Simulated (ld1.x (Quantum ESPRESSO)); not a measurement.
Np (Z = 93): variants of one TM semilocal potential

Base potential:

* Element: Np
* Generator: ld1.x (Quantum ESPRESSO) 7.5
* Type: norm-conserving Troullier–Martins (semilocal form)
* Functional: PBEsol
* Relativity: scalar-relativistic
* Frozen core: [Xe] 4f14 5d10 6s2
* Valence charge: 13
* Reference configuration: 5f4 6p6 6d1 7s2 7p0
* Partial waves: 7s (bound): rc 2.85 bohr; 6p (bound): rc 1.95 bohr; 5f (bound): rc 1.45 bohr; 6d (bound): rc 4.20 bohr
* Local potential: the d channel
* Core correction: none

Cutoffs, loose and tight: the cutoffs (Ry, on a coarse ladder) from which the occupation-weighted sum of valence levels, in a spherical-Bessel basis at the reference potential, stays within 10 and 1 mRy of its value at 400 Ry. They do not see the model core or the augmentation charge, which bear on the density cutoff. Test errors are all-electron minus pseudo excitation energies from the reference, over the configurations 5f4 6p6 6d1 7s1 7p0; 5f4 6p6 6d1 7s0 7p0; 5f4 6p6 6d0 7s0 7p0; 5f4 6p6 6d0 7s2 7p1; 5f3 6p6 6d1 7s2 7p0; 5f4 6p6 6d0 7s2 7p0; 5f3 6p6 6d2 7s2 7p0. A dash means not determined; rows that change the core or the reference have their own tests. The largest error is taken over the tests solved by every variant that gives reliable tests at all: 5f4 6p6 6d0 7s0 7p0; 5f4 6p6 6d1 7s0 7p0; 5f4 6p6 6d1 7s1 7p0.

A true bound ghost makes a file unfit for plane-wave use even where its test errors are small: the radial tests pick states by their node count and pass the ghost by. Where a test does run into it, the solver fails or the error is huge.

A semilocal file is local in each channel, so a ghost entry of none says nothing of the separable form that plane-wave codes build from it.

| change | outcome | cutoff, loose | cutoff, tight | bound ghosts | largest test error (meV) |
| --- | --- | --- | --- | --- | --- |
| base | generated | 110 Ry | 140 Ry | none | -27 |
| all radii scaled by about 0.82 (s 2.34, p 1.60, d 3.46, f 1.20 bohr) | generated | 140 Ry | 160 Ry | s | +32 |
| all radii scaled by about 0.90 (s 2.56, p 1.74, d 3.76, f 1.30 bohr) | generated | 120 Ry | 140 Ry | none | -14 |
| all radii scaled by about 1.19 (s 3.38, p 2.32, d 5.00, f 1.72 bohr) | generated | 90 Ry | 110 Ry | none | +108 |
| all radii scaled by about 1.26 (s 3.60, p 2.46, d 5.30, f 1.82 bohr) | generated | 90 Ry | 100 Ry | none | +151 |

Problem. What comes out with this change to the base: all radii scaled by about 1.38 (s 3.92, p 2.68, d 5.80, f 2.00 bohr)?

Solution. outcome: generated; cutoff, loose: 80 Ry; cutoff, tight: 90 Ry; bound ghosts: none; largest test error (meV): +269.

Reading the sweep of the scale of all radii (base = 1) (base included, trends over the rows without a ghost): The loose cutoff falls from 120 Ry at 0.9 to 80 Ry at 1.38. A larger radius leaves more room for a smooth pseudo-wave, so fewer plane waves are needed; a smaller one forces it to follow the all-electron wave where it bends sharply. Bound ghosts are found at 0.82.

Timing: 6 timed runs behind this needed 5.5 to 7.6 s of wall time each (median 6 s), on one thread (processor not recorded).
